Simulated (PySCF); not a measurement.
## NMR parameters of [(OH)3Sn]2NH

[(OH)3Sn]2NH, H7NO6Sn2, point group C1.

Bonds: Sn1-O2, Sn1-O3, Sn1-O4, Sn1-N5, N5-Sn6, Sn6-O7, Sn6-O8, Sn6-O9. O2 carries H10; O3 carries H11; O4 carries H12; N5 carries H13; O7 carries H14; O8 carries H15; O9 carries H16.

GIAO calculations in PySCF 2.14.0 with density-fitted response routines on the PBE0-D3(BJ)/def2-SVP structure: isolated species, scalar relativity only through the core potential, equivalent atoms averaged; basis pcSseg-1 (def2-TZVP on Sn).

Q: Give the isotropic shieldings (ppm) with KT2, PBE0.

A: 
```tsv
atoms	environment	KT2	PBE0
O2/O3/O4/O7/O8/O9	oxygen bonded to Sn, H	249.3	275.7
N5	nitrogen bonded to 2 Sn, H	210.9	230.8
H10/H11/H12/H14/H15/H16	hydrogen on an oxygen bonded to Sn	28.92	29.15
H13	hydrogen on a nitrogen bonded to 2 Sn	29.79	30.33
HOMO–LUMO gap (eV)	–	3.53	6.01
```

Q: And the chemical shifts, against references computed in the same way?

A: 
```
                  atoms  nucleus, reference   KT2  PBE0
      O2/O3/O4/O7/O8/O9            17O, H2O  81.3  58.9
                     N5            15N, NH3  53.4  34.9
H10/H11/H12/H14/H15/H16             1H, TMS  2.26  2.12
                    H13             1H, TMS  1.39  0.94
```

Q: Which part of the shielding of O2/O3/O4/O7/O8/O9 depends on the functional?

A: Diamagnetic: KT2 391, PBE0 391 ppm; paramagnetic: KT2 -142, PBE0 -115 ppm. The diamagnetic part, set mainly by inner electrons, hardly moves; the paramagnetic part goes with low-lying magnetically allowed excitations and carries the spread.

Sn is described by an effective core potential, so it has no shielding of its own here; spin–orbit effects on the atoms bonded to it, which can be large, are absent, and the values of these neighbours are rough. The averaged O atoms aren't alike in the static structure (σ from 214 to 274 ppm); the average presumes fast exchange among these sites. Experimental scales use liquid or dissolved standards, which lie at an offset from isolated NH3 (liquid NH3: subtract about 20 ppm) and H2O (liquid H2O: subtract about 36 ppm).

Wall-clock times with 16 atoms in the input: PBE0/pcSseg-1 Sn:def2-TZVP NMR shielding, 74 s; KT2/pcSseg-1 Sn:def2-TZVP NMR shielding, 88 s. They ran on one thread of Arm Neoverse V1. The times give a sense of scale, and aren't a controlled comparison. The hosts were shared with other jobs, which can slow a run.
